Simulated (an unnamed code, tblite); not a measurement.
Species of one formula, VC4Br2O8²⁻ (doublet), each relaxed with PBE-D4/def2-SVP in the unnamed code.

The xTB rows come from tblite. Correlated methods freeze 35 core orbitals; core or outer-core shells of Br, V are correlated, in sets that lack core-valence functions. Single mean-field runs in def2-TZVP are fitted with def2-universal-jkfit. A multiply charged anion in the gas phase is held together partly by the finite basis.

A: At PBE-D4/def2-SVP, PBE-D4/def2-TZVP, BLYP-D4/def2-TZVP, r2SCAN-D4/def2-TZVP the highest occupied level of the charge -2 doublet lies above zero (up to 2.21 eV). It is a level of α spin, whose loss leaves a singlet; that state wasn't run at this geometry and level. The electron is either unbound and held by the finite basis, or the level is raised by self-interaction error. B: At PBE-D4/def2-SVP, PBE-D4/def2-TZVP, BLYP-D4/def2-TZVP, r2SCAN-D4/def2-TZVP the highest occupied level of the charge -2 doublet lies above zero (up to 2.14 eV). It is a level of α spin, whose loss leaves a singlet; that state wasn't run at this geometry and level. The electron is either unbound and held by the finite basis, or the level is raised by self-interaction error.

Other spin states weren't relaxed.

A: cis-[VBr2(ox)2]2- (VC₄Br₂O₈²⁻)

```
atom   x (Å)   y (Å)   z (Å)
 Br1   1.192   1.458  -2.681
 Br2  -1.701  -0.757  -2.696
  C3   0.480   1.912   1.160
  C4  -0.944   2.290   0.610
  C5   0.985  -2.346  -0.177
  C6  -0.304  -2.156   0.704
  O7   0.990   0.934   0.470
  O8   0.981   2.509   2.111
  O9  -1.636   3.187   1.067
 O10  -1.257   1.511  -0.412
 O11   1.123  -1.326  -1.007
 O12   1.728  -3.313  -0.099
 O13  -0.636  -2.986   1.547
 O14  -0.909  -1.047   0.392
 V15  -0.093   0.129  -0.988
```

B: trans-[VBr2(ox)2]2- (VC₄Br₂O₈²⁻)

```xyz
15

Br   -0.619   -0.638    2.389
Br    0.621    0.638   -2.389
C    -1.204   -2.369   -0.946
C     0.308   -2.727   -0.648
C     1.204    2.369    0.946
C    -0.309    2.726    0.648
O    -1.435   -1.108   -0.668
O    -2.003   -3.191   -1.374
O     0.768   -3.846   -0.828
O     0.945   -1.671   -0.200
O     1.436    1.108    0.669
O     2.003    3.192    1.373
O    -0.769    3.846    0.828
O    -0.946    1.670    0.200
V     0.001    0.000    0.000
```

Task: Estimate their order by electronic energy at RPA@PBE/def2-TZVP, counted from the lowest.

Result: A (0.00) < B (0.15), in eV.

Task: Do the other levels pick the same lowest one?

Result: Not GFN1-xTB. Energies above each level's lowest (eV):

| level | A | B |
| --- | --- | --- |
| GFN1-xTB | 0.03 | 0.00 |
| GFN2-xTB | 0.00 | 0.20 |
| HF/def2-TZVP | 0.00 | 0.05 |
| PBE-D4/def2-SVP | 0.00 | 0.16 |
| PBE-D4/def2-TZVP | 0.00 | 0.15 |
| BLYP-D4/def2-TZVP | 0.00 | 0.11 |
| r2SCAN-D4/def2-TZVP | 0.00 | 0.14 |
| PBE0-D4/def2-SVP | 0.00 | 0.13 |
| PBE0-D4/def2-TZVP | 0.00 | 0.12 |
| RPA@PBE/def2-TZVP | 0.00 | 0.15 |
| MP2/def2-TZVP | 0.00 | 0.18 |
Point groups (tolerance 0.1 Å): A C2, B D2h. A and B have the same bonds, so they are conformers or stereoisomers.

Cost (inputs of 15 atoms), wall time on AMD EPYC 7R13: PBE0-D4/def2-TZVP single point in the unnamed code (2 runs), 8 to 12 s each on one NVIDIA H100 GPU, with 2 threads; BLYP-D4/def2-TZVP single point in the unnamed code (2 runs), 6.5 to 15 s each on one NVIDIA H100 GPU, with 2 threads; MP2/def2-TZVP single point in the unnamed code (2 runs), 9 to 15 s each on one NVIDIA H100 GPU, with 2 threads; PBE-D4/def2-SVP single point in the unnamed code (2 runs), 25 to 30 s each on 2 threads; PBE0-D4/def2-SVP single point in the unnamed code (2 runs), 77 to 81 s each on 2 threads. The hosts and some GPUs were shared, and the unnamed code was a development build.
